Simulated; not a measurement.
Values are calculated unless marked as measured or tabulated.
Q: Valence configurations of Cn I (all share [Rn]). Level of theory: Dirac Kohn-Sham, BLYP, spin-unpolarised, spherical densities, finite nucleus; open shells fill j = l - 1/2 first; Fermi nuclear charge, rms radius 6.07 fm (estimated from 0.836 A^(1/3) + 0.57 fm) (a radial shooting solver on a logarithmic mesh with Libxc functionals). Order these by energy: 5f13.5 6d10 7s2 7p0.5; 5f13 6d10 7s2 7p1; 5f14 6d10 7s1.5 7p0.5; 5f14 6d10 7s2; 5f14 6d10 7s0.5 7p1.5; 5f13 6d9 7s2 7p2; 5f14 6d9.5 7s2 7p0.5; 5f14 6d8 7s2 7p2; 5f14 6d9 7s2 7p1; 5f14 6d10 7s1 7p1.

A: From the lowest, in eV above it: 5f14 6d10 7s2 0.000; 5f14 6d9.5 7s2 7p0.5 2.208; 5f14 6d10 7s1.5 7p0.5 3.293; 5f14 6d9 7s2 7p1 4.699; 5f14 6d10 7s1 7p1 6.644; 5f14 6d10 7s0.5 7p1.5 10.052; 5f14 6d8 7s2 7p2 10.537; 5f13.5 6d10 7s2 7p0.5 33.976; 5f13 6d10 7s2 7p1 70.073; 5f13 6d9 7s2 7p2 76.849. A standard periodic table (an extrapolation for this element) lists [Rn] 5f14 6d10 7s2 as the ground configuration; this level of theory agrees among the configurations tried. The energies are those of spherical spin-averaged densities, not of single terms.

Time and hardware: 10 timed runs behind this took 0.19 to 0.21 s of wall time each (median 0.21 s), on one thread of Arm Neoverse V2. The hosts were shared with other jobs, which can slow a run.
